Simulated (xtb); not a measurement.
Someone meant to run GFN2-xTB with ALPB(water) (xtb) on F₂O₂W, charge -1, doublet, geometry from GFN2-xTB (such geometries of metal compounds can be far from the true shape) (the multiplicity is a formal guess).

Here is a job for xtb.
```
$ xtb mol.xyz --gfn 2 --chrg -1 --uhf 1 --json

# file mol.xyz
4

W     0.12437238   -0.02668928    0.04204265
O     1.37443193   -0.37267944   -1.05924020
O     0.51529214   -0.03283966    1.69803959
F    -1.06914879    1.50648899   -0.51881320
F    -1.63322329   -0.92658236   -0.39469247
```

It wrote (shortened):

```
   ID    Z sym.   atoms
    1   74 W      1
    2    8 O      2, 3
    3    9 F      4

           -------------------------------------------------
          |                Calculation Setup                |
           -------------------------------------------------

           -------------------------------------------------
          |                 G F N 2 - x T B                 |
           -------------------------------------------------

          ...................................................
          :                      SETUP                      :
          :.................................................:
          :  # basis functions                  22          :
          :  # atomic orbitals                  21          :
          :  # shells                            9          :
          :  # electrons                        26          :
          :  max. iterations                   250          :
          :  Hamiltonian                  GFN2-xTB          :
          :  restarted?                      false          :
          :  GBSA solvation                  false          :
          :  PC potential                    false          :
          :  electronic temp.          300.0000000     K    :
          :  accuracy                    1.0000000          :
          :  -> integral cutoff          0.2500000E+02      :
          :  -> integral neglect         0.1000000E-07      :
          :  -> SCF convergence          0.1000000E-05 Eh   :
          :  -> wf. convergence          0.1000000E-03 e    :
          :  Broyden damping             0.4000000          :
          :  net charge                         -1          :
          :  unpaired electrons                  1          :
          ...................................................

 iter      E             dE          RMSdq      gap      omega  full diag
   1     -3.5224299 -0.352243E+01  0.409E+01    0.05       0.0  T
   2    -11.1287329 -0.760630E+01  0.372E+01    0.25       1.0  T
   3    -12.1310845 -0.100235E+01  0.501E+01    1.46       1.0  T
   4    -12.9730569 -0.841972E+00  0.354E+01    0.12       1.0  T
   5    -13.6168841 -0.643827E+00  0.224E+01    0.54       1.0  T
   6    -14.3812663 -0.764382E+00  0.259E+01    0.19       1.0  T
   7    -14.6036630 -0.222397E+00  0.200E+01    0.54       1.0  T
   8    -13.3544778  0.124919E+01  0.326E+01    0.61       1.0  T
   9    -14.6175219 -0.126304E+01  0.320E+01    1.23       1.0  T
[...]
         :: total energy             -15.551666986409 Eh    ::
[...]
        18                          0.1947742               5.3001
        19                          0.4306915              11.7197
        20                          0.6094777              16.5847
        21                          0.6269871              17.0612
      -------------------------------------------------------------
                  HL-Gap            0.0030077 Eh            0.0818 eV
             Fermi-level           -0.1069527 Eh           -2.9103 eV

     #   Z          covCN         q      C6AA      α(0)
     1  74 W        2.404     0.361   485.912    48.618
     2   8 O        0.830    -0.488    23.530     6.503
     3   8 O        0.830    -0.488    23.530     6.503
     4   9 F        0.744    -0.385    13.345     4.314

 Mol. C6AA /au·bohr⁶  :       1205.922156
 Mol. C8AA /au·bohr⁸  :     111962.970579
 Mol. α(0) /au        :         65.937906

Wiberg/Mayer (AO) data.
largest (>0.10) Wiberg bond orders for each atom

 ---------------------------------------------------------------------------
     #   Z sym  total        # sym  WBO       # sym  WBO       # sym  WBO
 ---------------------------------------------------------------------------
     1  74 W    5.268 --     2 O    2.168     3 O    2.168     4 F    0.933
     2   8 O    2.341 --     1 W    2.168     3 O    0.124
     3   8 O    2.341 --     1 W    2.168     2 O    0.124
     4   9 F    1.030 --     1 W    0.933
 ---------------------------------------------------------------------------

Topologies differ in total number of bonds
Writing topology from bond orders to xtbtopo.mol

molecular dipole:
                 x           y           z       tot (Debye)
 q only:       -0.878      -0.742      -0.182
   full:       -1.557      -0.412      -0.434       4.241
molecular quadrupole (traceless):
                xx          xy          yy          xz          yz          zz
 q only:        0.049       4.702       2.959       0.382       0.726      -3.008
  q+dip:        0.022       5.052       2.525       0.156       0.958      -2.547
   full:        0.035       4.692       2.333       0.151       0.890      -2.369

           -------------------------------------------------
          | TOTAL ENERGY              -15.551666986409 Eh   |
          | GRADIENT NORM               0.069795375412 Eh/α |
          | HOMO-LUMO GAP               0.081844771884 eV   |
           -------------------------------------------------

normal termination of xtb
```

Q: Find the mistake and give the fix.

A: The first line of the XYZ file counts one atom too few, so the last F is dropped. The command also lacks `--alpb water`, so the job ran in the gas phase. The run ends without an error, but with the wrong result: -15.55167 Eh against -20.48002 Eh for the correct input (4.93 Eh, nearly all from the missing F; the solvation term of the correct run is -0.055 Eh). Signs: gap 0.08 eV in place of 2.28 eV; gradient norm 0.070 Eh/bohr in place of 0.011 Eh/bohr. Mend: give the true count and add `--alpb water`.
```diff
-$ xtb mol.xyz --gfn 2 --chrg -1 --uhf 1 --json
+$ xtb mol.xyz --gfn 2 --chrg -1 --uhf 1 --alpb water --json
 # file mol.xyz
-4
+5
```
